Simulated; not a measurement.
All-electron atom: the europium ion Eu26+ in [Kr] 4d1.

Calculated with a radial shooting solver on a logarithmic mesh with Libxc functionals: Dirac Kohn-Sham, LDA (Slater exchange, Perdew-Wang correlation), spin-unpolarised, spherical densities, point nucleus; open shells fill j = l - 1/2 first.

Energy parts (eV):
| part | energy |
|---|---|
| total | -286467.38 |
| kinetic | 312277.13 |
| electron-nucleus | -670509.78 |
| Hartree | 77300.49 |
| exchange-correlation | -5535.21 |

Orbitals (lengths in bohr, moments of r in powers of bohr; <r^-3> diverges for s and p1/2):
orbital,occ.,eigenvalue (eV),<r>,<r^-3>,<r^4>,<1/r>
1s1/2,2,-49133.99,0.02233,-,1.228e-06,70.19
2s1/2,2,-8783.614,0.09459,-,0.0001951,16.72
2p1/2,2,-8380.973,0.07905,-,0.0001209,16.70
2p3/2,4,-7733.247,0.08577,9387,0.0001572,14.83
3s1/2,2,-2571.167,0.2474,-,0.007373,6.137
3p1/2,2,-2398.563,0.2367,-,0.006672,6.057
3p3/2,4,-2263.832,0.2492,2017,0.008071,5.583
3d3/2,4,-1967.521,0.2205,339.4,0.005743,5.464
3d5/2,6,-1937.915,0.2243,303.1,0.006088,5.346
4s1/2,2,-1084.265,0.5196,-,0.1285,2.815
4p1/2,2,-1014.126,0.5214,-,0.1343,2.743
4p3/2,4,-975.8873,0.5412,581.6,0.1548,2.592
4d3/2,1,-859.7926,0.5396,92.68,0.1628,2.465
4d5/2,0,-851.7783,0.5453,82.55,0.1692,2.429

The highest occupied level is 4d3/2 at -859.79 eV. For comparison, the ionisation energy in NIST's Atomic Spectra Database is 879 eV (theoretical). In exact Kohn-Sham theory the highest level is minus the ionisation energy, but local and semilocal functionals leave it too shallow, through self-interaction and a potential that decays too fast; potentials with the right tail come closer. The density falls to 0.001 e/bohr^3 at r = 1.34 bohr.

Beside tabulated values, note that spin-unpolarised runs miss the spin-polarisation part of the exchange energy of open shells.

Time and hardware: the calculation behind this needed 0.18 s of wall time on one thread (processor not recorded).
